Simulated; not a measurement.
# Energy profile

The step: CH₃AlCl₂ ([CH3][Al]([Cl])[Cl]) + CH₄ → C₂H₆AlCl ([CH3][Al]([CH3])[Cl]) + HCl (still joined by a long Al–Cl bond); bonds formed: Al1–C6, Cl2–H5; bonds broken: H5–C6; bonds weakened to dative contacts: Al1–Cl2 (atoms numbered as in the saddle structure below).

Al1  (0.560, -0.087, 0.334)
Cl2  (-0.598, 1.420, 1.907)
C3  (1.143, 0.983, -1.171)
Cl4  (1.948, -1.152, 1.516)
H5  (-1.123, 0.272, 1.278)
C6  (-1.222, -1.041, 0.222)
H7  (1.515, 0.346, -1.980)
H8  (1.959, 1.650, -0.882)
H9  (0.331, 1.594, -1.573)
H10  (-1.914, -0.617, -0.509)
H11  (-1.794, -1.408, 1.080)
H12  (-0.805, -1.959, -0.221)
(Å)

Electronic energies by CCSD(T) at an estimated basis limit (MP2 extrapolated from triple and quadruple zeta, plus CCSD(T) − MP2 in triple zeta), on PBE0-D4/def2-TZVP structures; C$_{2}$H$_{7}$AlCl$_{2}$, closed shell; no counterpoise correction. Basis: def2-TZVPP and def2-QZVPP; cores frozen in the correlated methods. Extrapolation: Hartree–Fock as exp(−7.88 √X), correlation as X^−2.97.

Task: Give the profile in eV, counted from the separated reactants. (To be estimated.)

Result: The calculation gives:
```json
{"point": "separated: CH$_{3}$AlCl$_{2}$ (linked as [CH3][Al]([Cl])[Cl]; Al1, Cl2, C3, Cl4, H7, H8, H9; singlet) + CH$_{4}$ (H5, C6, H10, H11, H12; singlet)", "eV": "0.000"}
{"point": "start structure", "eV": "-0.120"}
{"point": "saddle", "eV": "1.876"}
{"point": "end structure", "eV": "1.452"}
{"point": "separated: C$_{2}$H$_{6}$AlCl (linked as [CH3][Al]([CH3])[Cl]; Al1, C3, Cl4, C6, H7, H8, H9, H10, H11, H12; singlet) + HCl (Cl2, H5; singlet)", "eV": "1.752"}
```

T1 diagnostic: at most 0.009.

For scale, one of the runs: CCSD(T)/def2-TZVPP, 286 basis functions, launched by `dft run in.yaml --threads 8 --pin off --events-out ev --progress --plain --max-ram 19148MiB`. Time: 71 s of wall clock on 8 CPU threads of an Intel Xeon Platinum 8488C; the host was shared. Peak host memory: 8.1 GiB.
